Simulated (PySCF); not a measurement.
A GIAO shielding run with PySCF (density fitting, scalar relativity only through the core potential, gas phase) on SMILES [O+]#[C-]->[Rh](<-[C-]#[O+])(<-[C-]#[O+])(<-[C-]#[O+])[Sn]([Cl])([Cl])[Cl], C₄Cl₃O₄RhSn:

```
$ OMP_NUM_THREADS=1 python probes_run.py task.json out

{"job": {"kind": "nmr", "xc": "B3LYP", "basis": {"default": "pcSseg-1", "Rh": "def2-TZVP", "Sn": "def2-TZVP"}, "pop": false}, "charge": 0, "multiplicity": 1}
Rh     0.051536     0.000211    -0.760849
Sn    -0.213833    -0.040814     1.846584
Cl     0.793463    -1.899194     2.881572
Cl     0.796174     1.807700     2.898916
Cl    -2.422537    -0.044255     2.655463
C     -1.364347    -0.035808    -2.097952
O     -2.204964    -0.051394    -2.861854
C      1.974929     0.100484    -1.198412
O      3.084006     0.162986    -1.428393
C     -0.165018     1.889449    -0.491451
O     -0.293307     3.011208    -0.379977
C      0.009613    -1.910423    -0.556988
O     -0.015084    -3.042269    -0.484458
```

Hardware: 1 thread of an Arm Neoverse V1, shared host.

**Question.** How large is the calculation?

**Answer.** 146 electrons, 298 basis functions and 1638 auxiliary functions.

**Question.** How long does it take, and how much memory does it need?

**Answer.** 110 s of wall time, with 19 SCF cycles and 5 response iterations; peak memory 1.9 GiB. Times on a shared host scatter by some tens of per cent.

**Question.** And these other runs on the same molecule and hardware: GIAO shielding at PBE0/pcSseg-1 (def2-TZVP on Rh, def2-TZVP on Sn)?

**Answer.** PBE0/pcSseg-1 (def2-TZVP on Rh, def2-TZVP on Sn): 298 functions, 2.4 min.
